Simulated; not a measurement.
Question: These are the eigenvalues of the occupied orbitals of an atom or ion with whole-number occupations (hartree). Calculated with a radial shooting solver on a logarithmic mesh with Libxc functionals: Dirac Kohn-Sham, XLYP, spin-unpolarised, spherical densities, finite nucleus; Fermi nuclear charge, rms radius of each element as measured or else 0.836 A^(1/3) + 0.57 fm.

| orbital | eigenvalue |
|---|---|
| 1s1/2 | -3923.787 |
| 2s1/2 | -723.6523 |
| 2p1/2 | -697.6236 |
| 2p3/2 | -578.1663 |
| 3s1/2 | -180.4013 |
| 3p1/2 | -168.4493 |
| 3p3/2 | -141.1746 |
| 3d3/2 | -121.7938 |
| 3d5/2 | -116.1657 |
| 4s1/2 | -44.78866 |
| 4p1/2 | -39.43644 |
| 4p3/2 | -32.44945 |
| 4d3/2 | -23.79821 |
| 4d5/2 | -22.50281 |
| 4f5/2 | -11.16567 |
| 4f7/2 | -10.83944 |
| 5s1/2 | -9.58560 |
| 5p1/2 | -7.56714 |
| 5p3/2 | -5.99840 |
| 5d3/2 | -3.04777 |
| 5d5/2 | -2.82086 |
| 6s1/2 | -1.46899 |
| 6p1/2 | -0.90971 |
| 6p3/2 | -0.66332 |
| 7s1/2 | -0.13765 |
| 6d3/2 | -0.08254 |

Which element is it, and in what charge state? The configuration may be excited. Open shells, if any, fill j = l - 1/2 first.

Answer: Z = 89, actinium, charge 0: Ac in [Rn] 6d1 7s2. The list shows which subshells hold electrons but not how many an open one holds; the 1s level, -3923.8 hartree, gives Z - s = 88.6 by -(Z - s)^2/2, which with screening and relativity narrows Z to a few neighbours, and the depths of the outer levels then fix element, charge and occupations together.

Cost: the calculation behind this needed 0.27 s of wall time on one thread (processor not recorded).
